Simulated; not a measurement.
Results of a calculation; reference values are marked as such.
All-electron atom: Kr2+ in [Ar] 3d10 4s2 4p4 (the NIST ground configuration). Code: a radial shooting solver on a logarithmic mesh with Libxc functionals. Model: Dirac Kohn-Sham, PBE, spin-unpolarised, spherical densities, finite nucleus; open shells are shared between the two j in proportion to 2j + 1; Fermi nuclear charge, rms radius 4.1884 fm.

Unscreened Slater integrals over Kohn-Sham orbitals (eV). Large and small components are both included.

integral,value
"F0(4p3/2,4p3/2)",14.035
"F2(4p3/2,4p3/2)",7.3965
"F0(4p3/2,4p1/2)",14.159
"G2(4p3/2,4p1/2)",7.4534
"F0(4p3/2,4s1/2)",15.032
"G1(4p3/2,4s1/2)",10.042
"F0(4p3/2,3d5/2)",18.225
"F2(4p3/2,3d5/2)",3.8744
"G1(4p3/2,3d5/2)",1.2878
"G3(4p3/2,3d5/2)",1.1985
"F0(4p1/2,4p1/2)",14.286
"F0(4p1/2,4s1/2)",15.190
"G1(4p1/2,4s1/2)",10.240
"F0(4p1/2,3d5/2)",18.523
"G3(4p1/2,3d5/2)",1.2497
"F0(4s1/2,4s1/2)",16.316
"F0(4s1/2,3d5/2)",20.776
"G2(4s1/2,3d5/2)",1.7865
"F0(3d5/2,3d5/2)",44.830
"F2(3d5/2,3d5/2)",21.562
"F4(3d5/2,3d5/2)",13.585

Timing: the calculation behind this took 0.13 s of wall time on one thread (processor not recorded).
